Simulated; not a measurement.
Stepwise reaction of `CC1=CC(C(F)(F)F)=[O+][Ti-]([OH])([F])([F])[O]1` with hydrogen chloride, as a gas-phase model of exchange steps in deposition or etching. ΔE in kJ/mol.

Program: an electronic-structure code. Geometries: PBE0-D4/def2-TZVP. ΔE: electronic, gas phase. CCSD(T)/CBS is the MP2 limit (def2-TZVPP, def2-QZVPP) plus CCSD(T) − MP2 in def2-TZVPP, frozen cores. This one scheme is used for every species. DFT in def2-TZVPP. B3LYP here is the variant with VWN-RPA as its local correlation; programs differ in this. For Ti outer-core shells are correlated without core-valence functions, which leaves a few kJ/mol of doubt a bond. Scalar relativity is left out up to krypton. Each species was taken in one conformer, which may not be the lowest.

```csv
step,reaction,PBE-D4,B3LYP-D4,ωB97M-V,CCSD(T)/CBS
2,`CC1=CC(C(F)(F)F)=[O+][Ti-]([OH])([F])([Cl])[O]1` + HCl → `CC1=CC(C(F)(F)F)=[O+][Ti-]([OH])([Cl])([Cl])[O]1` + H–F,26.5,27.5,32.5,17.1
```

Give the row of step 1, `CC1=CC(C(F)(F)F)=[O+][Ti-]([OH])([F])([F])[O]1` + HCl → `CC1=CC(C(F)(F)F)=[O+][Ti-]([OH])([F])([Cl])[O]1` + H–F. (An estimate is asked.)

The program gave:
```tsv
step	reaction	PBE-D4	B3LYP-D4	ωB97M-V	CCSD(T)/CBS
1	`CC1=CC(C(F)(F)F)=[O+][Ti-]([OH])([F])([F])[O]1` + HCl → `CC1=CC(C(F)(F)F)=[O+][Ti-]([OH])([F])([Cl])[O]1` + H–F	20.2	20.8	24.8	12.7
```

By hand: ΔE of the 2 steps together at CCSD(T)/CBS.

(12.7) + (17.1) = 29.8 kJ/mol, or 14.9 kJ/mol a step.

In ΔE the steps differ by no more than 4.4 kJ/mol. All are uphill at CCSD(T)/CBS. PBE-D4 differs from CCSD(T)/CBS by 7.5 to 9.4 kJ/mol a step. Isolated molecules leave out the surface, adducts and barriers. Largest T1 diagnostic: 0.021.

Wall times of runs on species here (2 to 19 atoms): CCSD(T)/def2-QZVPP single point (2 runs), 0.75 to 0.95 s each on 2 threads; CCSD(T)/def2-TZVPP single point (5 runs), 0.25 s to 1.8 min each on 2 to 11 threads, plus one NVIDIA H100 GPU for 3 of the runs. The processor was AMD EPYC 7R13 (where recorded). Some hosts were shared, so the times are rough. The program was a development build.
